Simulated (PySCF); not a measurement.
Ionisation energy along the 7-electron series

Calculated with PySCF 2.14 and a two-component X2C-1e Hamiltonian (Gaussian nucleus, no Breit or QED terms), each ion in its own even-tempered basis scaled to its charge; GMP2 freezes nothing and drops the highest virtual spinors. Values in eV. NIST values: (m) measured, (s) semi-empirical, (t) theoretical.

| ion | configuration | GHF (spin-free) | GMP2 (spin-free) | GHF (screened spin-orbit) | GMP2 (screened spin-orbit) | NIST |
| --- | --- | --- | --- | --- | --- | --- |
| No⁹⁵⁺ | [He] 2s2 2p3 | 34991.8 | 34992.5 | 33230.6 | 33231.5 | 33200 ± 400 (t) |
| Lr⁹⁶⁺ | [He] 2s2 2p3 | 35772.4 | 35773.1 | 33936.0 | 33937.0 | 33900 ± 400 (t) |
| Rf⁹⁷⁺ | [He] 2s2 2p3 | 36563.7 | 36564.5 | 34649.5 | 34650.5 | 34600 ± 400 (t) |

Between Z = 102 and Z = 104 the GMP2 (screened spin-orbit) value grows as Z to the power 2.15.
